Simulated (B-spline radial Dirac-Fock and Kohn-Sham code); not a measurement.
# Cross section and asymmetry of the 5d5/2 subshell of Fr⁷⁺

System: francium as Fr⁷⁺, configuration [Xe] 4f14 5d10 6s2. The computed 5d5/2 threshold is 146.1 eV; without correlation, outer thresholds are uncertain by 1 to 2 eV.

Model: a relativistic central-field model (Hartree-Slater potential of the initial state, Latter tail, multipole expansion of the photon field, Dirac-Fock thresholds). Program: a B-spline atomic structure program. Interchannel coupling and autoionising resonances are not included, so magnitudes near threshold are approximate.

| kinetic energy (eV) | σ (Mb) | β |
| --- | --- | --- |
| 1.5 | 0.651 | 1.52 |
| 1.9 | 0.643 | 1.54 |
| 2.3 | 0.633 | 1.57 |
| 2.9 | 0.621 | 1.59 |
| 3.7 | 0.606 | 1.62 |
| 4.6 | 0.588 | 1.65 |
| 5.7 | 0.567 | 1.68 |
| 7.2 | 0.542 | 1.71 |
| 9.0 | 0.512 | 1.74 |
| 11.2 | 0.478 | 1.76 |
| 14.0 | 0.440 | 1.77 |
| 17.5 | 0.399 | 1.76 |
| 21.9 | 0.354 | 1.72 |
| 27.4 | 0.306 | 1.63 |
| 34.2 | 0.258 | 1.47 |
| 42.8 | 0.216 | 1.20 |
| 53.5 | 0.179 | 0.81 |
| 66.9 | 0.151 | 0.30 |
| 83.7 | 0.133 | -0.20 |
| 104.7 | 0.125 | -0.56 |
| 130.9 | 0.124 | -0.67 |
| 163.6 | 0.126 | -0.56 |
| 204.6 | 0.130 | -0.31 |
| 255.8 | 0.131 | -0.02 |
| 319.9 | 0.127 | 0.27 |
| 400.0 | 0.118 | 0.53 |

The cross section has a minimum of 0.12 Mb near 131 eV kinetic energy, a Cooper minimum, where a dipole matrix element changes sign; it needs a radial node in the bound orbital. It is largest at the lowest energy, 0.651 Mb. β ranges from -0.67 (at 130.9 eV) to 1.77.

Run: 5.7 s of CPU time on 1 thread of Neoverse-V1 (shared host), peak memory 0.40 GiB.
